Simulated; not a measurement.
The uranium ion U3+, configuration [Rn] 5f3.

Method: Dirac Kohn-Sham, PBE, spin-unpolarised, spherical densities, finite nucleus; open shells fill j = l - 1/2 first; Fermi nuclear charge, rms radius 5.8571 fm; computed with a radial shooting solver on a logarithmic mesh with Libxc functionals.

Energy parts (hartree):
total: -28063.5571
kinetic: 34314.5091
electron-nucleus: -72298.4409
Hartree: 10398.1863
exchange-correlation: -477.8117

Orbitals (lengths in bohr, moments of r in powers of bohr; r(max) is where P^2 peaks):
orbital	occ.	eigenvalue (hartree)	<r>	r(max)	small-component weight
1s1/2	2	-4250.715	0.01366	0.008131	1.27e-01
2s1/2	2	-794.6050	0.05655	0.04858	3.00e-02
2p1/2	2	-767.0744	0.04577	0.03464	3.02e-02
2p3/2	4	-626.4462	0.05599	0.04357	2.55e-02
3s1/2	2	-201.1928	0.1472	0.1371	1.03e-02
3p1/2	2	-188.4867	0.1382	0.1268	1.03e-02
3p3/2	4	-156.0876	0.1566	0.1446	8.89e-03
3d3/2	4	-135.6539	0.1351	0.1112	8.79e-03
3d5/2	6	-129.0778	0.1405	0.1159	8.44e-03
4s1/2	2	-51.86357	0.3201	0.3051	3.73e-03
4p1/2	2	-46.10197	0.3183	0.3009	3.64e-03
4p3/2	4	-37.65632	0.3548	0.3354	3.11e-03
4d3/2	4	-28.39666	0.3516	0.3232	2.90e-03
4d5/2	6	-26.84267	0.3626	0.3331	2.77e-03
4f5/2	6	-14.67685	0.3521	0.2835	2.43e-03
4f7/2	8	-14.27208	0.3575	0.2878	2.38e-03
5s1/2	2	-12.14533	0.6682	0.6346	1.20e-03
5p1/2	2	-9.90481	0.6951	0.6529	1.10e-03
5p3/2	4	-7.91013	0.7742	0.7247	9.23e-04
5d3/2	4	-4.61457	0.8685	0.7841	7.31e-04
5d5/2	6	-4.31889	0.8967	0.8077	6.91e-04
6s1/2	2	-2.56866	1.471	1.353	2.92e-04
6p1/2	2	-1.91721	1.634	1.475	2.35e-04
6p3/2	4	-1.58202	1.847	1.663	1.85e-04
5f5/2	3	-0.94981	1.404	1.052	3.06e-04
5f7/2	0	-0.91785	1.438	1.073	2.93e-04

The highest occupied level is 5f5/2 at -25.846 eV. The density falls to 0.001 e/bohr^3 at r = 3.61 bohr.

The run behind this took 0.22 s on one thread (processor not recorded).
